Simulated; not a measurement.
Values are calculated unless marked as measured or tabulated.
U0.625+, configuration [Rn] 5f3 6d0.375 7s2 (fractional occupations, a model configuration). Code: a radial shooting solver on a logarithmic mesh with Libxc functionals. Model: Dirac Kohn-Sham, PBE, spin-unpolarised, spherical densities, finite nucleus; open shells are shared between the two j in proportion to 2j + 1; Fermi nuclear charge, rms radius 5.8571 fm.

Spin-orbit splittings of the eigenvalues, e(l+1/2) - e(l-1/2), with zeta = 2 splitting/(2l+1) and mean radii in bohr:

shell,occ.,splitting (eV),zeta (eV),<r> j=l-1/2,<r> j=l+1/2
2p,6,3827,2551,0.04577,0.05599
3p,6,881.6,587.7,0.1382,0.1566
3d,10,178.9,71.58,0.1351,0.1405
4p,6,229.8,153.2,0.3183,0.3548
4d,10,42.29,16.91,0.3516,0.3626
4f,14,11.01,3.147,0.3521,0.3575
5p,6,54.30,36.20,0.6950,0.7741
5d,10,8.054,3.222,0.8682,0.8963
5f,3,0.8403,0.2401,1.455,1.503
6p,6,8.913,5.942,1.648,1.883
6d,0.375,0.5764,0.2306,2.917,3.072

Timing: the run behind this needed 0.22 s on one thread (processor not recorded).
